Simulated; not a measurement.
The numbers below are computed, except where a source is named.
Problem. Valence configurations of Bh3+ (all share [Rn]). Code: a radial shooting solver on a logarithmic mesh with Libxc functionals. Model: non-relativistic Kohn-Sham, r2SCAN, spin-polarised, spherical densities, point nucleus; open shells are filled with parallel spins first (spin-orbit coupling, left out, can overturn this in heavy ions); meta-GGA in the generalised Kohn-Sham scheme; relativity is left out, which matters for an element this heavy. Order these by energy: 5f14 6d3 7s1; 5f13 6d4 7p1; 5f13 6d4 7s1; 5f13 6d5; 5f14 6d4; 5f12 6d6; 5f14 6d2 7s2; 5f8 6d6 7p4; 5f12 6d4 7p2; 5f10 6d4 7p4.

Solution. From the lowest, in eV above it: 5f14 6d4 0.000; 5f14 6d3 7s1 9.354; 5f14 6d2 7s2 21.406; 5f13 6d5 48.026; 5f13 6d4 7s1 58.785; 5f13 6d4 7p1 64.726; 5f12 6d6 104.76; 5f12 6d4 7p2 137.98; 5f10 6d4 7p4 315.50; 5f8 6d6 7p4 468.11. NIST lists [Rn] 5f14 6d4 as the ground configuration; this level of theory agrees among the configurations tried. The energies are those of spherical high-spin densities, not of single terms. Relativity is left out, which favours d and f over s occupation in heavy atoms.

Timing: 10 timed runs behind this took 0.23 to 0.29 s of wall time each (median 0.25 s), on one thread (processor not recorded).
